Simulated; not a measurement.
Reactions of C2H7B (`CBC`).

Calculated with an electronic-structure code (gas phase, PBE0-D4/def2-TZVP geometries, no zero-point term in ΔE). CCSD(T)/CBS is the MP2 limit (def2-TZVPP, def2-QZVPP) plus CCSD(T) − MP2 in def2-TZVPP, frozen cores. This one scheme is used for every species, atoms too. DFT in def2-TZVPP. B3LYP here is the variant with VWN-RPA as its local correlation; programs differ in this. No spin–orbit coupling; open shells (•) take unrestricted orbitals. Elements past krypton have def2 core potentials. Bonds to I are less sure, by a few kJ/mol each and by 10 to 20 or more in all where they break to atoms, as the def2 sets lack core-valence functions. One conformer a species, not always the lowest.

```csv
reaction,r2SCAN-D4 (kcal/mol),B3LYP-D4 (kcal/mol),ωB97M-V (kcal/mol)
`CBC` + HI → `CBI` + CH₄,-19.1,-18.4,-17.6
`CBC` + `C=C(O)[SiH3]` → `C=C([SiH3])OC` + `BC`,20.9,19.0,20.2
`CBC` + `[CH3]`• → `[CH2]BC`• + CH₄,-10.1,-11.5,-11.3
`CBC` + `COBCl` → `CBBOC` + `CCl`,48.4,46.5,48.2
`CBC` + `C#C[SiH](F)OC` → `C#CB(C)C` + `CO[SiH2]F`,-3.8,-3.8,-3.1
`CBC` + `O=C[SiH](O)O` → `CO[SiH](O)C=O` + `BC`,26.6,24.2,25.6
`CBC` → `C[B]C`• + H•,103.7,107.8,110.2
`CBC` + `CNC=N` → `C/N=C/NC` + `BC`,17.4,15.9,16.8
`CBC` + `N[SiH]1C=N1` → `CB[Si]1(N)C=N1` + CH₄,-0.9,-0.1,3.1
`CBC` + `N[SiH](O)F` → `CBO[SiH](N)F` + CH₄,-33.2,-34.5,-33.2
```

Give the CCSD(T)/CBS values in the same order. (Best estimate.)

The calculation gave: -19.7, 20.1, -10.7, 47.3, -3.0, 25.8, 109.8, 16.6, 1.8, -33.1 kcal/mol.

Largest T1 diagnostic: 0.018, for `CB[Si]1(N)C=N1`.

Wall-clock times of runs on species here (2 to 13 atoms): PBE0-D4/def2-TZVPP single point (24 runs), 0.25 to 3.9 s each on 2 to 4 threads, plus one NVIDIA H100 GPU for one of the runs; PBE0-D4/def2-TZVP vibrational analysis (20 runs), 1.7 s to 3.7 min each on 2 to 4 threads. They ran on various AMD EPYC, Arm Neoverse and Intel Xeon processors (where recorded). Some hosts and some GPUs were shared with other jobs. The program was a development build.
